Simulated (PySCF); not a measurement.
Isomers of C8H11FSi.

All values: PBE0/pcSseg-1 (PySCF) at GFN2-xTB geometries, gas phase, one conformer each.

(1) Rank by the highest IAO charge on any atom, lowest value first.
A. `[CH3:1][C:2]#[C:3][C@@H:4]([CH3:5])[Si@H:6]([F:7])[C:8]#[C:9][CH3:10]` with C3–C4–Si6–F7 180°
B. `[CH2:1]=[CH:2][CH2:3][Si@:4]1([CH3:5])[CH:6]=[CH:7][CH:8]=[C:9]1[F:10]` with C1–C2–C3–Si4 -104°, C2–C3–Si4–C5 61°
C. `[CH:1]#[C:2][Si@:3]([F:4])([C:5]#[C:6][CH3:7])[CH:8]([CH3:9])[CH3:10]` with C2–Si3–C8–C9 62°
D. `CC#C[C@@H]1[SiH2][C@@H]2C[C@H]1[C@@H]2F`
E. `[F:1][C@@H:2]1[CH2:3][CH2:4][C@H:5]1[C:6]1=[CH:7][CH:8]=[CH:9][SiH2:10]1` with C4–C5–C6–C7 -27°, F1–C2–C3–C4 -133°, C2–C3–C4–C5 14°, C3–C4–C5–C6 -135°, C6–C7–C8–C9 0°
F. `[CH2:1]=[CH:2][C@@H:3]1[CH:4]=[C:5]([SiH2:6][F:7])[CH:8]=[CH:9][CH2:10]1` with C1–C2–C3–C4 -118°, C4–C5–Si6–F7 -1°, C2–C3–C4–C5 -156°, C4–C5–C8–C9 16°, C8–C9–C10–C3 -32°, C2–C3–C10–C9 169°

(2) Rank by dipole moment, highest first.
A. `[CH3:1][C:2]#[C:3][C@@H:4]([CH3:5])[Si@H:6]([F:7])[C:8]#[C:9][CH3:10]` with C3–C4–Si6–F7 180°
B. `[CH2:1]=[CH:2][C@@H:3]1[CH:4]=[C:5]([SiH2:6][F:7])[CH:8]=[CH:9][CH2:10]1` with C1–C2–C3–C4 -118°, C4–C5–Si6–F7 -1°, C2–C3–C4–C5 -156°, C4–C5–C8–C9 16°, C8–C9–C10–C3 -32°, C2–C3–C10–C9 169°
C. `CC#C[C@@H]1[SiH2]/C(=C/C)[C@@H]1F`
D. `[CH:1]#[C:2][Si@@H:3]1[CH2:4][C@H:5]([CH:6]2[CH2:7][CH2:8]2)[C@@H:9]1[F:10]` with C4–C5–C6–C7 155°, C2–Si3–C4–C5 -120°, Si3–C4–C5–C6 133°, C5–C6–C7–C8 -109°, C4–C5–C9–F10 105°
E. `[CH:1]#[C:2][CH2:3][C@:4]([F:5])([C:6]#[C:7][CH3:8])[SiH2:9][CH3:10]` with C2–C3–C4–F5 -179°, C3–C4–Si9–C10 -172°
F. `[C@@H]12[C@@H]([C@@H](C1)[SiH2][C@H]2C#CC)F`

(3) Rank by HOMO energy, highest first.
A. `[CH:1]#[C:2][CH2:3][C@:4]([F:5])([C:6]#[C:7][CH3:8])[SiH2:9][CH3:10]` with C2–C3–C4–F5 -179°, C3–C4–Si9–C10 -172°
B. `[CH2:1]=[CH:2][C@@H:3]1[CH:4]=[C:5]([SiH2:6][F:7])[CH:8]=[CH:9][CH2:10]1` with C1–C2–C3–C4 -118°, C4–C5–Si6–F7 -1°, C2–C3–C4–C5 -156°, C4–C5–C8–C9 16°, C8–C9–C10–C3 -32°, C2–C3–C10–C9 169°
C. `CC#C[C@@H]1[SiH2][C@@H]2C[C@H]1[C@@H]2F`
D. `[CH3:1][C:2]#[C:3][C@@H:4]([CH3:5])[Si@H:6]([F:7])[C:8]#[C:9][CH3:10]` with C3–C4–Si6–F7 180°
E. `[CH:1]#[C:2][Si@:3]([F:4])([C:5]#[C:6][CH3:7])[CH:8]([CH3:9])[CH3:10]` with C2–Si3–C8–C9 62°
F. `[F:1][C@@H:2]1[CH2:3][CH2:4][C@@H:5]1[C:6]1=[CH:7][CH:8]=[CH:9][SiH2:10]1` with C4–C5–C6–C7 131°, F1–C2–C3–C4 -133°, C2–C3–C4–C5 13°, C3–C4–C5–C6 103°, C6–C7–C8–C9 0°

## Answers

(1) E (+0.729 e), D (+0.745 e), B (+1.029 e), F (+1.096 e), A (+1.235 e), C (+1.341 e).

(2) A (2.77 D), B (2.16 D), E (1.99 D), F (1.79 D), C (1.51 D), D (1.34 D).

(3) F (-6.42 eV), B (-6.56 eV), C (-6.76 eV), D (-6.98 eV), A (-7.21 eV), E (-7.88 eV).

All values together:

```tsv
SMILES	μ (D)	HOMO (eV)	LUMO (eV)	lowest IAO charge (e)	highest IAO charge (e)	lowest Hirshfeld charge (e)	highest Hirshfeld charge (e)
C#C[Si@@H]1C[C@H](C2CC2)[C@@H]1F	1.34	-7.52	-0.50	-0.545 (C)	+0.879 (Si)	-0.164 (C)	+0.378 (Si)
CC#C[C@@H](C)[Si@H](F)C#CC	2.77	-6.98	-0.17	-0.540 (F)	+1.235 (Si)	-0.207 (F)	+0.451 (Si)
F[C@@H]1CC[C@H]1C1=CC=C[SiH2]1	1.71	-6.48	-1.46	-0.442 (C)	+0.729 (Si)	-0.153 (C)	+0.331 (Si)
C=C[C@@H]1C=C([SiH2]F)C=CC1	2.16	-6.56	-1.18	-0.542 (F)	+1.096 (Si)	-0.205 (F)	+0.422 (Si)
C#C[Si@](F)(C#CC)C(C)C	2.71	-7.88	-0.60	-0.528 (F)	+1.341 (Si)	-0.201 (F)	+0.476 (Si)
F[C@@H]1CC[C@@H]1C1=CC=C[SiH2]1	1.78	-6.42	-1.38	-0.436 (C)	+0.719 (Si)	-0.151 (C)	+0.320 (Si)
C=CC[Si@]1(C)C=CC=C1F	1.34	-6.43	-1.42	-0.711 (C)	+1.029 (Si)	-0.208 (C)	+0.395 (Si)
CC#C[C@@H]1[SiH2]/C(=C/C)[C@@H]1F	1.51	-6.66	-0.71	-0.433 (C)	+0.743 (Si)	-0.121 (C)	+0.345 (Si)
CC#C[C@@H]1[SiH2][C@@H]2C[C@H]1[C@@H]2F	1.79	-6.76	0.54	-0.433 (C)	+0.745 (Si)	-0.127 (C)	+0.336 (Si)
FC[Si@H]1C=CC=C1C1CC1	2.37	-6.24	-1.56	-0.454 (C)	+0.883 (Si)	-0.157 (C)	+0.355 (Si)
C#CC[C@](F)(C#CC)[SiH2]C	1.99	-7.21	0.36	-0.713 (C)	+0.772 (Si)	-0.211 (C)	+0.335 (Si)
C#C[Si@@H]1C[C@@H](C2CC2)[C@H]1F	1.88	-7.54	-0.53	-0.545 (C)	+0.876 (Si)	-0.162 (C)	+0.381 (Si)
```

Conformers: `[CH:1]#[C:2][Si@@H:3]1[CH2:4][C@H:5]([CH:6]2[CH2:7][CH2:8]2)[C@@H:9]1[F:10]` with C4–C5–C6–C7 155°, C2–Si3–C4–C5 -120°, Si3–C4–C5–C6 133°, C5–C6–C7–C8 -109°, C4–C5–C9–F10 105°; `[CH3:1][C:2]#[C:3][C@@H:4]([CH3:5])[Si@H:6]([F:7])[C:8]#[C:9][CH3:10]` with C3–C4–Si6–F7 180°; `[F:1][C@@H:2]1[CH2:3][CH2:4][C@H:5]1[C:6]1=[CH:7][CH:8]=[CH:9][SiH2:10]1` with C4–C5–C6–C7 -27°, F1–C2–C3–C4 -133°, C2–C3–C4–C5 14°, C3–C4–C5–C6 -135°, C6–C7–C8–C9 0°; `[CH2:1]=[CH:2][C@@H:3]1[CH:4]=[C:5]([SiH2:6][F:7])[CH:8]=[CH:9][CH2:10]1` with C1–C2–C3–C4 -118°, C4–C5–Si6–F7 -1°, C2–C3–C4–C5 -156°, C4–C5–C8–C9 16°, C8–C9–C10–C3 -32°, C2–C3–C10–C9 169°; `[CH:1]#[C:2][Si@:3]([F:4])([C:5]#[C:6][CH3:7])[CH:8]([CH3:9])[CH3:10]` with C2–Si3–C8–C9 62°; `[F:1][C@@H:2]1[CH2:3][CH2:4][C@@H:5]1[C:6]1=[CH:7][CH:8]=[CH:9][SiH2:10]1` with C4–C5–C6–C7 131°, F1–C2–C3–C4 -133°, C2–C3–C4–C5 13°, C3–C4–C5–C6 103°, C6–C7–C8–C9 0°; `[CH2:1]=[CH:2][CH2:3][Si@:4]1([CH3:5])[CH:6]=[CH:7][CH:8]=[C:9]1[F:10]` with C1–C2–C3–Si4 -104°, C2–C3–Si4–C5 61°; `[F:1][CH2:2][Si@H:3]1[CH:4]=[CH:5][CH:6]=[C:7]1[CH:8]1[CH2:9][CH2:10]1` with F1–C2–Si3–C4 81°, C6–C7–C8–C9 -35°; `[CH:1]#[C:2][CH2:3][C@:4]([F:5])([C:6]#[C:7][CH3:8])[SiH2:9][CH3:10]` with C2–C3–C4–F5 -179°, C3–C4–Si9–C10 -172°; `[CH:1]#[C:2][Si@@H:3]1[CH2:4][C@@H:5]([CH:6]2[CH2:7][CH2:8]2)[C@H:9]1[F:10]` with C4–C5–C6–C7 -156°, C2–Si3–C4–C5 -122°, Si3–C4–C5–C6 -104°, C5–C6–C7–C8 109°, C4–C5–C9–F10 -136°.

Time and hardware: 12 timed runs behind this (PBE0/pcSseg-1 NMR shielding; inputs of 21 atoms) took 40 s to 2.2 min of wall time each (median 97 s), on one thread of various Arm Neoverse processors. The hosts were shared with other jobs, which can slow a run.
